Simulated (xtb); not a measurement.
xtb input:

```bash
xtb mol.xyz --gfn 1 --sp --chrg 0 --uhf 2
```
mol.xyz:
```
3

F     -1.06766455     0.17829164     0.08160524
B      0.01285037    -0.42597947    -0.36382718
O      1.19309114     0.06565907     0.13558608
```

### Question
Predict the final energy.

### Answer
-11.08055 Eh (GFN1-xTB).
